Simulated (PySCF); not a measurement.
Isomers of C5H8O2. Theory: TDDFT B3LYP/def2-SVPD, vertical, gas phase, core orbitals frozen in the response (PySCF). Geometries: GFN2-xTB; one conformer of each isolated species. Triplets are in the Tamm–Dancoff approximation.

A. `O(C=O)CC1CC1`
B. `C(CC=O)OC=C`
C. `C=COC(=O)CC`
D. `C[C@@H]1CC(=O)CO1`

Lowest singlet levels (six at most, fewer where fewer were computed) with oscillator strengths:

1. 4.20 eV (f 0.000); 5.05 eV (f 0.002); 6.45 eV (f 0.040); 6.70 eV (f 0.001); 6.86 eV (f 0.049); 6.95 eV (f 0.031); T1 3.60 eV
2. 5.90 eV (f 0.001); 7.23 eV (f 0.002); 7.50 eV (f 0.039); 7.73 eV (f 0.008); 7.94 eV (f 0.013); 8.02 eV (f 0.025); T1 5.36 eV
3. 4.21 eV (f 0.000); 5.55 eV (f 0.008); 6.48 eV (f 0.012); 7.12 eV (f 0.028); 7.21 eV (f 0.012); 7.32 eV (f 0.003); T1 3.71 eV
4. 5.73 eV (f 0.001); 6.10 eV (f 0.315); 6.80 eV (f 0.024); 7.31 eV (f 0.021); 7.39 eV (f 0.208); 7.41 eV (f 0.000); T1 4.27 eV

Problem. Which spectrum belongs to which structure?

Solution. 1 = B, 2 = A, 3 = D, 4 = C.
- A: S1 at 5.90 eV, HOMO→LUMO (93%); S1 has the pattern of n→π* at C=O; HOMO -8.02 and LUMO -0.24 eV.
- B: S1 at 4.20 eV, HOMO-1→LUMO (86%), HOMO→LUMO (13%); S1 has the pattern of n→π* at C=O; HOMO -6.92 and LUMO -1.19 eV.
- C: S1 at 5.73 eV, HOMO-1→LUMO (92%); Löwdin shares by element: HOMO carbon 64% or more, oxygen 24%; LUMO carbon 57% or more, oxygen 19% or more (atoms not listed hold the other 24%); HOMO -7.25 and LUMO -0.74 eV; point group Cs, 1 of its 6 listed states under f = 0.0005.
- D: S1 at 4.21 eV, HOMO→LUMO (94%); Löwdin shares by element: HOMO oxygen 60%, carbon 21% or more (atoms not listed hold the other 19%); LUMO carbon 55% or more, oxygen 31% or more; HOMO -7.08 and LUMO -1.17 eV.
B and D have S1 within 0.01 eV of each other; their strongest listed levels stand at 6.86 eV (f 0.049) and 7.12 eV (f 0.028).

Run times: 4 timed runs behind this (TDDFT B3LYP/def2-SVPD; inputs of 15 atoms) took 30 to 59 s of wall time each, on one thread of Arm Neoverse N1 (where recorded). Some hosts were shared, so the times are rough.
